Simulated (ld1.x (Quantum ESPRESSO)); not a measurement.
**How hard is this As PAW potential?**

```
Element                 : As
Generator               : ld1.x (Quantum ESPRESSO) 7.5
Type                    : PAW
Functional              : BP86
Relativity              : scalar-relativistic
Frozen core             : [Ne]
Valence charge          : 23
Reference configuration : 3s2 3p6 3d10 4s2 4p2 (charge +1)
Partial waves           : 3s (bound): rcut 1.05, rcutus 1.30 bohr; 4s (bound): rcut 1.05, rcutus 1.30 bohr; 3p (bound): rcut 0.85, rcutus 1.05 bohr; 4p (bound): rcut 0.85, rcutus 1.05 bohr; 3d (bound): rcut 1.10, rcutus 1.20 bohr; 3d channel at -2.5 Ry: rcut 1.10, rcutus 1.20 bohr; 4f channel at 0.1 Ry: rc 1.20 bohr
Local potential         : the f channel
Core correction         : Bessel-smoothed model core inside 0.70 bohr
Augmentation charge     : BG, radius 0.60 bohr
```

The pseudo-atom Hamiltonian at the reference potential is diagonalised in spherical Bessel functions j_l(qr) that vanish at 20 bohr, with q² up to the cutoff. All-electron valence levels (Ry): 3s -14.7120, 4s -1.7286, 3p -10.5507, 4p -0.9909, 3d -3.7138.

How do the lowest levels (Ry) of each channel move with the cutoff, and are there ghosts?

```csv
cutoff (Ry),s #1,s #2,p #1,p #2,p #3,d #1,d #2,f #1,Σ f·Δε (mRy)
8,-13.4504,-1.0667,-4.5152,-0.4646,-0.1471,-0.3871,-0.1175,-0.0576,74382.9
15,-14.4079,-1.2562,-7.9073,-0.6537,-0.1793,-0.9417,-0.1607,-0.0576,45811.9
21,-14.6393,-1.3619,-9.1310,-0.7293,-0.1903,-1.9628,-0.1925,-0.0576,27433.2
30,-14.7008,-1.4658,-10.0704,-0.8015,-0.2003,-2.8814,-0.2117,-0.0576,12135.8
45,-14.7110,-1.6561,-10.4645,-0.8520,-0.2071,-3.5590,-0.2278,-0.0576,2492.6
60,-14.7117,-1.7240,-10.5337,-0.8799,-0.2109,-3.6964,-0.2350,-0.0577,510.5
80,-14.7119,-1.7273,-10.5491,-0.9296,-0.2177,-3.7125,-0.2383,-0.0577,150.6
100,-14.7120,-1.7284,-10.5495,-0.9767,-0.2243,-3.7129,-0.2392,-0.0577,47.8
140,-14.7120,-1.7288,-10.5506,-0.9899,-0.2262,-3.7138,-0.2392,-0.0577,5.3
200,-14.7120,-1.7289,-10.5507,-0.9910,-0.2264,-3.7139,-0.2392,-0.0577,1.0
260,-14.7120,-1.7289,-10.5508,-0.9911,-0.2264,-3.7139,-0.2392,-0.0577,0.4
400,-14.7120,-1.7289,-10.5508,-0.9912,-0.2264,-3.7139,-0.2392,-0.0577,0.0
```

Result: no extra level below or beside the all-electron valence levels (s, p, d, f tested); 10 mRy is reached at 120 Ry and 1 mRy at 200 Ry.

Test run stopped at test 3 of 7 (negative rho).

The calculation behind this took 2.7 s on one thread (processor not recorded).
